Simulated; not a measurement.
Reactions of `OCBBCl`.

Isolated molecules relaxed with PBE0-D4/def2-TZVP; ΔE leaves out vibrations. CCSD(T)/CBS adds triple-zeta CCSD(T) − MP2 to the extrapolated MP2 energy (def2 sets, frozen cores). This one scheme is used for every species. DFT in def2-TZVPP. B3LYP here is the variant with VWN-RPA as its local correlation; programs differ in this. For Br, Ga outer-core shells are correlated without core-valence functions, which leaves a few kJ/mol of doubt a bond. Scalar relativity is left out up to krypton. One conformer a species, not always the lowest. Close contacts that the SMILES don't draw, and that count in the energies: B···O 1.69 Å in `OCBBCl`; O···B 1.68 Å in `BCO`; O···B 1.66 Å in `BC(O)O`; O···B 1.70 Å in `BC(O)OBCl`.

```
                                                       reaction  B3LYP-D4 (kJ/mol)  ωB97M-V (kJ/mol)  B2PLYP (kJ/mol)
                            `OCBBCl` + `OBO` → `OBOCO` + `BBCl`                 45                55               48
                                `OCBBCl` + H₂S → `SBCl` + `BCO`                -96               -97             -100
                               `OCBBCl` + HBr → `ClBBr` + `BCO`                -90               -92              -95
`OCBBCl` + `[CH3][GaH][CH3]` → `[CH3][Ga]([CH3])[BH]Cl` + `BCO`                  4                 6                3
                   `OCBBCl` + `[AlH3]` → `OC[BH][AlH2]` + `BCl`                 15                23               17
                      `OCBBCl` + `BC(O)O` → `BC(O)OBCl` + `BCO`               -142              -143             -145
```

Question: Give the CCSD(T)/CBS values in the same order. (Best estimate.)

Answer: Computed: 55, -95, -93, 0, 18, -140 kJ/mol.

Largest T1 diagnostic: 0.013, for `BC(O)OBCl`.

Wall-clock times of runs on species here (2 to 12 atoms): PBE0-D4/def2-TZVPP single point (16 runs), 0.25 to 4.9 s each; B97M-V/def2-TZVPP single point (13 runs), 0.55 to 13 s each; PBE0-D4/def2-TZVP relaxation (16 runs), 0.6 s to 3.3 min each; PBE0-D4/def2-TZVP vibrational analysis (13 runs), 2.9 s to 3.9 min each. They ran on 2 to 4 threads of various AMD EPYC, Arm Neoverse and Intel Xeon processors (where recorded). Some hosts were shared, and the program was a development build.
